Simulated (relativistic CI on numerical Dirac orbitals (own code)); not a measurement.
Radial Dirac CI calculation of Bi III.

Command:

```sh
python run_levels.py task.json out
```

Input:

```
atom Bi  Z=83  charge=2  electrons=81
nucleus A=209  rms_radius_fm=5.5211
hamiltonian dirac-coulomb  breit=off  qed=on  c_scale=1
orbitals kli  potential=per-configuration
slater_scale 1
correlation none
mixing on
grid step=0.0125 r_max=107.9
scf mixing=0.4 start=green max_iterations=150 tolerance=2e-08 node_fill=0.05
configurations
  [Xe] 4f14 5d10 6s2 6p
  [Xe] 4f14 5d10 6s 6p2
  [Xe] 4f14 5d10 6s2 6d
  [Xe] 4f14 5d10 6s2 7s
  [Xe] 4f14 5d10 6p3
end
```

Output:

```
SCF 1: [Xe] 4f14 5d10 6s2 6p
 iter      energy (Ha)   residual   last orbital (Ha)
    1    -21520.284182   3.37e+00     -1.49373
    2    -21561.531567   9.01e-01     -0.96049
    3    -21564.503815   2.80e-01     -0.82919
    4    -21564.775643   1.42e-01     -0.83873
    5    -21564.805475   1.36e-02     -0.82221
    6    -21564.804242   6.45e-03     -0.81974
    7    -21564.805114   1.23e-03     -0.82020
    8    -21564.805372   3.85e-04     -0.82033
    9    -21564.805318   9.37e-06     -0.82028
   10    -21564.805318   4.04e-06     -0.82028
   11    -21564.805318   1.71e-07     -0.82028
   12    -21564.805318   9.00e-09     -0.82028
SCF 2: [Xe] 4f14 5d10 6s 6p2
 iter      energy (Ha)   residual   last orbital (Ha)
    1    -21520.194153   3.35e+00     -1.49373
    2    -21561.148984   9.00e-01     -0.95700
    3    -21564.120606   2.81e-01     -0.82772
    4    -21564.388104   1.43e-01     -0.84124
    5    -21564.417221   1.23e-02     -0.82528
    6    -21564.416266   6.22e-03     -0.82347
    7    -21564.417157   5.56e-04     -0.82403
    8    -21564.417320   5.39e-04     -0.82417
    9    -21564.417247   7.71e-06     -0.82410
   10    -21564.417246   4.31e-06     -0.82411
   11    -21564.417246   2.59e-07     -0.82411
   12    -21564.417246   7.02e-09     -0.82411
SCF 3: [Xe] 4f14 5d10 6s2 6d
 iter      energy (Ha)   residual   last orbital (Ha)
    1    -21520.370273   3.36e+00     -0.74057
    2    -21561.132899   9.01e-01     -0.49818
    3    -21564.106241   2.81e-01     -0.44651
    4    -21564.371239   1.44e-01     -0.44630
      ... 20 steps not shown
SCF 5: [Xe] 4f14 5d10 6p3
 iter      energy (Ha)   residual   last orbital (Ha)
    1    -21519.999170   3.34e+00     -1.49373
    2    -21560.686248   9.00e-01     -0.95568
    3    -21563.658018   2.82e-01     -0.82881
    4    -21563.921314   1.43e-01     -0.84513
    5    -21563.950447   1.20e-02     -0.82946
    6    -21563.949688   6.18e-03     -0.82779
    7    -21563.950555   2.38e-04     -0.82844
    8    -21563.950665   5.94e-04     -0.82858
    9    -21563.950592   6.44e-06     -0.82851
   10    -21563.950590   3.78e-06     -0.82851
   11    -21563.950590   3.21e-07     -0.82851
   12    -21563.950590   6.18e-09     -0.82851
orbital energies (Ha): 5s -6.5286  5p1/2 -4.9395  5p3/2 -4.0472  5d3/2 -1.8301  5d5/2 -1.7210  6s -1.2575  6p1/2 -0.9154  6p3/2 -0.8203
configuration averages (Ha): Dirac-Coulomb, Breit, QED
  6s2 6p                      -21564.805318    0.000000   17.834359
  6s 6p2                      -21564.417246    0.000000   17.832642
  6s2 6d                      -21564.399019    0.000000   17.834373
  6s2 7s                      -21564.443501    0.000000   17.834800
  6p3                         -21563.950590    0.000000   17.830834
levels: no., configuration, term, J, E (cm-1), weight
   1 6s2 6p                 2P*  1/2              0.0  0.99
   2 6s2 6p                 2P*  3/2          20578.6  0.98
   3 6s 6p2                 4P   1/2          62055.9  0.91
   4 6s 6p2                 4P   3/2          73618.7  0.98
   5 6s 6p2                 4P   5/2          82111.3  0.75
   6 6s 6p2                 2D   3/2          93621.6  0.52
   7 6s2 7s                 2S   1/2          96057.7  0.99
   8 6s2 6d                 2D   5/2          99174.8  0.56
   9 6s 6p2                 2P   1/2         113589.5  0.58
  10 6s2 6d                 2D   3/2         113740.0  0.55
  11 6s 6p2                 2D   5/2         120307.9  0.56
  12 6s 6p2                 2S   1/2         134865.6  0.56
  13 6s 6p2                 2P   3/2         139139.7  0.89
  14 6p3                    4S*  3/2         181550.3  0.69
lowest total energy -21547.047828 Ha
end: converged
```

Against the reference input this run has: Breit term off. The reference run ends at -21521.207783 Ha with Breit and QED terms.

With so few configurations and no correlation, terms lie too far apart (by 10 to 50 % or more near neutrality), their order can be wrong, and levels of other configurations are missing.

Run time about 0.8 s of CPU on one thread of Neoverse-N1 (shared host).
